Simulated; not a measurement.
`CCB(N)Br` + H₂ → `CB(N)Br` + CH₄ at 700 K and 1 bar (hydrogenolysis of a C–C bond).

Isolated molecules relaxed with PBE0-D4/def2-TZVP; ΔE leaves out vibrations. CBS: MP2 limit from def2 TZ/QZ plus the TZ coupled-cluster correction, frozen cores. This one scheme is used for every species. For Br outer-core shells are correlated without core-valence functions, which leaves a few kJ/mol of doubt a bond. Scalar relativity is left out up to krypton. Each species was taken in one conformer, which may not be the lowest.

```tsv
species	CCSD(T)/CBS energy (Eh)	H − E (kJ/mol)	S (J/(mol·K))
`CCB(N)Br`	-2733.23996	336.7	469.8
H₂	-1.17544	46.8	155.3
`CB(N)Br`	-2693.98242	244.5	411.9
CH₄	-40.46206	145.9	224.0
```

H − E and S are ideal-gas, rigid-rotor, harmonic terms from PBE0-D4/def2-TZVP, for one conformer and one mirror image of each species. For small species the MP2-based limit differs from directly extrapolated CCSD(T) by up to some mEh (0.8 for H₂); such offsets cancel only in part. 1 Eh = 2625.50 kJ/mol, R = 8.31446 J/(mol·K).

Q: By hand: ΔE, ΔH, ΔS and ΔG.

A: ΔE = (-2693.98242) + (-40.46206) − (-2733.23996) − (-1.17544) = -0.02908 Eh = -76.3 kJ/mol. Δ(H − E) = 244.5 + 145.9 − 336.7 − 46.8 = 6.9, so ΔH = -69.4 kJ/mol. ΔS = 411.9 + 224.0 − 469.8 − 155.3 = 10.8 J/(mol·K). ΔG = -69.4 − 700 × (10.8)/1000 = -77.0 kJ/mol.

Q: By hand: the equilibrium constant, and the temperature at which ΔG would vanish if ΔH and ΔS stayed fixed.

A: log₁₀ K = −ΔG/(RT ln 10) = 5.7. ΔH and −TΔS have one sign here, so there is no such temperature.

The number of gas molecules stays the same, so ΔS is small and ΔH decides. A doubt of 5 kJ/mol in ΔE shifts log₁₀ K by 0.4 here. Other conformers and mirror images would add mixing entropy, several J/(mol·K) or more a flexible species. Modes under 60 cm⁻¹, often nearly free rotors, make the harmonic entropy too high. These are equilibria of isolated gas molecules and say nothing of rates. Largest T1 diagnostic: 0.009 (customary marks: 0.02 for closed shells, 0.045 for open ones).

ΔS is within the doubt of such terms, so its sign, and with it that verdict, could turn.

Wall-clock times of runs on species here (2 to 12 atoms): PBE0-D4/def2-TZVP relaxation (4 runs), 0.15 to 35 s each; PBE0-D4/def2-TZVP vibrational analysis (4 runs), 0.15 s to 2.9 min each. They ran on 2 to 4 threads of AMD EPYC 7B13 or Arm Neoverse V2 (where recorded). Some hosts were shared with other jobs. The program was a development build.
